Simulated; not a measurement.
Calculated with an electronic-structure code (gas phase, PBE0-D4/def2-TZVP geometries, no zero-point term in ΔE). CCSD(T)/CBS is the MP2 limit (def2-TZVPP, def2-QZVPP) plus CCSD(T) − MP2 in def2-TZVPP, frozen cores. This one scheme is used for every species. Functionals use def2-TZVPP. B3LYP here is the variant with VWN-RPA as its local correlation; programs differ in this. One conformer a species, not always the lowest.

Consider the ligand exchange at the Si–N bond: `C[Si](F)(Cl)N=C=O` + NH₃ → `C[Si](N)(F)Cl` + `N=C=O`.

```json
{"level": "B3LYP-D4", "ΔE (kJ/mol)": "34.9"}
{"level": "r2SCAN", "ΔE (kJ/mol)": "32.3"}
{"level": "B3LYP", "ΔE (kJ/mol)": "32.8"}
{"level": "BHLYP", "ΔE (kJ/mol)": "35.7"}
```

Task: What does CCSD(T)/CBS give? (Estimate.)

Result: The calculation gave: +34.9 kJ/mol. The listed levels differ from it by 0.0, -2.6, -2.1, 0.8 kJ/mol.

Largest T1 diagnostic among the species: 0.018.

In def2-TZVPP, CCSD(T) changes the Hartree–Fock value by −5.5 kJ/mol (the triples alone add −0.5 kJ/mol) and MP2 changes it by −3.1 kJ/mol. From BLYP to BHLYP (50 % exact exchange), in def2-TZVPP and without D4, ΔE moves by +4.6 kJ/mol. Leaving LDA and LC-ωPBE aside and taking each functional with its dispersion term where it has one, the values, not all of them listed here, spread over 7.3 kJ/mol, from PBE-D4 to BHLYP-D4. LDA lies −4.4 kJ/mol from PBE without D4.

CCSD(T)/CBS has its own doubt, a few kJ/mol and more with outer-core shells, so smaller differences from it don't rank the levels.

Wall times of runs on species here (4 to 10 atoms): PBE-D4/def2-TZVPP single point (4 runs), 1.1 to 6.5 s each on 2 to 4 threads, plus one NVIDIA H100 GPU for one of the runs; PBE0-D4/def2-TZVP vibrational analysis (4 runs), 7.5 s to 3.4 min each on 2 to 4 threads, plus one NVIDIA H100 GPU for one of the runs. The processor was AMD EPYC 7R13 (where recorded). Some hosts and some GPUs were shared, so the times are rough. The program was a development build.
